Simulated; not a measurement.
Reactions of CH8GeOSi (`CO[SiH2][GeH3]`).

Program: an electronic-structure code. Geometries: PBE0-D4/def2-TZVP. ΔE: electronic, gas phase. CCSD(T)/CBS is the MP2 limit (def2-TZVPP, def2-QZVPP) plus CCSD(T) − MP2 in def2-TZVPP, frozen cores. This one scheme is used for every species. No spin–orbit coupling; open shells (•) take unrestricted orbitals. For Ga, Ge, Se outer-core shells are correlated without core-valence functions, which leaves a few kJ/mol of doubt a bond. Scalar relativity is left out up to krypton. Each species was taken in one conformer, which may not be the lowest. Close contacts that the SMILES don't draw, and that count in the energies: Ga···O 2.32 Å in `C[CH](O)[GaH2]`; O···Ga 2.40 Å in `C[CH]([GaH2])O[SiH2][GeH3]`.

```json
{"reaction": "`CO[SiH2][GeH3]` → `[SiH3][GeH3]` + `C=O`", "CCSD(T)/CBS(def2) (kJ/mol)": "187"}
{"reaction": "`CO[SiH2][GeH3]` + `B[SiH2][SiH3]` → `B[SiH](C)[SiH3]` + `O[SiH2][GeH3]`", "CCSD(T)/CBS(def2) (kJ/mol)": "-91"}
{"reaction": "`CO[SiH2][GeH3]` + `[NH2][GeH3]` → `[GeH3][NH][GeH3]` + `CO[SiH3]`", "CCSD(T)/CBS(def2) (kJ/mol)": "5"}
{"reaction": "`CO[SiH2][GeH3]` + `N=C=O` → `O=C=[N][GeH3]` + `CO[SiH3]`", "CCSD(T)/CBS(def2) (kJ/mol)": "-29"}
{"reaction": "`CO[SiH2][GeH3]` + `O[SiH3]` → `CO[SiH2]O[SiH3]` + GeH₄", "CCSD(T)/CBS(def2) (kJ/mol)": "?"}
{"reaction": "`CO[SiH2][GeH3]` + H₂O → `O[SiH2][GeH3]` + CH₃OH", "CCSD(T)/CBS(def2) (kJ/mol)": "6"}
{"reaction": "`CO[SiH2][GeH3]` + H₂Se → `CO[SiH2][SeH]` + GeH₄", "CCSD(T)/CBS(def2) (kJ/mol)": "-56"}
{"reaction": "`CO[SiH2][GeH3]` + CH₃SH → `CO[SiH2]SC` + GeH₄", "CCSD(T)/CBS(def2) (kJ/mol)": "?"}
{"reaction": "`CO[SiH2][GeH3]` + `C[CH](O)[GaH2]` → `C[CH]([GaH2])O[SiH2][GeH3]` + CH₃OH", "CCSD(T)/CBS(def2) (kJ/mol)": "-3"}
{"reaction": "`CO[SiH2][GeH3]` → `[GeH3]`• + `CO[SiH2]`•", "CCSD(T)/CBS(def2) (kJ/mol)": "?"}
```

**Question.** Fill in the missing values. (Estimate.)

**Answer.** The calculation gave: `CO[SiH2][GeH3]` + `O[SiH3]` → `CO[SiH2]O[SiH3]` + GeH₄: -120.7 kJ/mol; `CO[SiH2][GeH3]` + CH₃SH → `CO[SiH2]SC` + GeH₄: -61.5 kJ/mol; `CO[SiH2][GeH3]` → `[GeH3]`• + `CO[SiH2]`•: +326.3 kJ/mol.

Largest T1 diagnostic: 0.018, for `N=C=O`.

Wall times of runs on species here (3 to 17 atoms): PBE0-D4/def2-TZVPP single point (24 runs), 0.2 to 12 s each on 2 to 4 threads, plus one NVIDIA H100 GPU for 2 of the runs; PBE0-D4/def2-TZVP vibrational analysis (23 runs), 0.8 s to 3.3 min each on 2 to 4 threads, plus one NVIDIA H100 GPU for 2 of the runs. They ran on various AMD EPYC, Arm Neoverse and Intel Xeon processors (where recorded). Some hosts and some GPUs were shared with other jobs. The program was a development build.
